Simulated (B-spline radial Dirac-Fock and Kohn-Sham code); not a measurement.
Two-hole binding energies of Es²⁺

System: einsteinium as Es²⁺ in the configuration [Rn] 5f11.

These are calculated numbers from a radial B-spline solver; the model is Dirac-Fock (average of configuration) total-energy differences with a finite nucleus, the Breit interaction including its frequency dependence, and self-energy and vacuum-polarisation corrections. U is the two-hole binding energy less the two single-hole energies, the effective repulsion of the holes after relaxation. Each two-hole energy is an average over J within one jj subconfiguration.

```tsv
holes	E(a) (eV)	E(b) (eV)	E(ab) (eV)	U (eV)
1s⁻¹ 2p3/2⁻¹	138412.5	20402.6	159305.8	490.7
1s⁻¹ 3p1/2⁻¹	138412.5	6586.4	145219.0	220.1
1s⁻¹ 3p3/2⁻¹	138412.5	5289.1	143863.0	161.4
2s⁻²	26812.0	26812.0	53989.1	365.1
2s⁻¹ 2p1/2⁻¹	26812.0	25884.2	53052.3	356.2
2s⁻¹ 3p1/2⁻¹	26812.0	6586.4	33556.2	157.8
2s⁻¹ 3p3/2⁻¹	26812.0	5289.1	32233.3	132.2
2s⁻¹ 3d3/2⁻¹	26812.0	4638.8	31602.2	151.4
2p1/2⁻¹ 3p3/2⁻¹	25884.2	5289.1	31313.9	140.7
2p1/2⁻¹ 3d3/2⁻¹	25884.2	4638.8	?	?
2p3/2⁻¹ 3d5/2⁻¹	20402.6	4390.5	24932.0	138.9
3p3/2⁻²	5289.1	5289.1	10669.3	91.2
4d3/2⁻²	1052.9	1052.9	2144.7	38.8
5d3/2⁻²	167.2	167.2	353.7	19.4
```

Q: Give the missing two-hole energy and U.

A: E(ab) = 30674.2 eV and U = 151.2 eV.
